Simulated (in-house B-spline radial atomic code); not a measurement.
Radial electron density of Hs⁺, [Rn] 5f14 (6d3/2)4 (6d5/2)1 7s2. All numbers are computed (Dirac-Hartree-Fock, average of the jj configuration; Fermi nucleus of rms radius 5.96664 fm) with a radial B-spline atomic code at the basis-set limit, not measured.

Columns: r (bohr), 4πr²n(r) (electrons per bohr), bar.

```
0.000185    7.117 #
0.000233    9.892 ##
0.000294    13.57 ###
 0.00037    18.29 ####
0.000466    24.39 #####
0.000587    32.16 ######
0.000739    41.93 ########
 0.00093    53.98 ###########
 0.00117    68.58 ##############
 0.00148    86.22 #################
 0.00186    105.7 #####################
 0.00234    126.9 #########################
 0.00295    148.5 ##############################
 0.00371    167.7 ##################################
 0.00467    182.1 #####################################
 0.00589    188.7 ######################################
 0.00741    186.1 #####################################
 0.00934    175.7 ###################################
  0.0118    163.7 #################################
  0.0148    159.6 ################################
  0.0186    170.3 ##################################
  0.0235    194.3 #######################################
  0.0296    214.7 ###########################################
  0.0372    213.1 ###########################################
  0.0469      191 ######################################
  0.0591    178.9 ####################################
  0.0744    198.8 ########################################
  0.0937    219.3 ############################################
   0.118    194.3 #######################################
   0.149    152.9 ###############################
   0.187    156.8 ###############################
   0.236    168.1 ##################################
   0.297    125.1 #########################
   0.374    74.93 ###############
   0.471    66.14 #############
   0.593    64.04 #############
   0.747       47 #########
    0.94    29.89 ######
    1.18    18.61 ####
    1.49    10.72 ##
    1.88    5.867 #
    2.36    3.197 #
    2.98    1.523 
    3.75   0.5538 
    4.72   0.1316 
    5.95   0.0176 
    7.49 0.001162 
    9.43 3.09e-05
```

On this grid the curve has 4 maxima, near 0.00589, 0.0296, 0.0937, 0.236 bohr.

The 7s1/2 radial function P(r) = rR(r), positive near the nucleus, with its small component Q(r) (sign convention: Q ≈ (P' + κP/r)/2c):

```tsv
r (bohr)	P	Q
0.000185	0.01646	-0.006273
0.000294	0.02227	-0.00963
0.000466	0.02937	-0.01361
0.000739	0.03786	-0.01838
0.00117	0.04731	-0.02396
0.00186	0.05652	-0.03019
0.00295	0.06228	-0.03619
0.00467	0.05892	-0.04018
0.00741	0.03803	-0.03909
0.0118	-0.007267	-0.02886
0.0186	-0.06475	-0.008487
0.0296	-0.0875	0.01528
0.0469	-0.007116	0.02206
0.0744	0.1176	0.0008284
0.118	0.02942	-0.01637
0.187	-0.1704	0.002275
0.297	0.08375	0.009619
0.471	0.1708	-0.007348
0.747	-0.3212	-0.0015
1.18	-0.0675	0.004951
1.88	0.6143	0.000536
2.98	0.6162	-0.001637
4.72	0.2172	-0.0007474
7.49	0.02194	-8.236e-05
```

The run behind this needed 1.8 s (wall time) on one thread (processor not recorded).
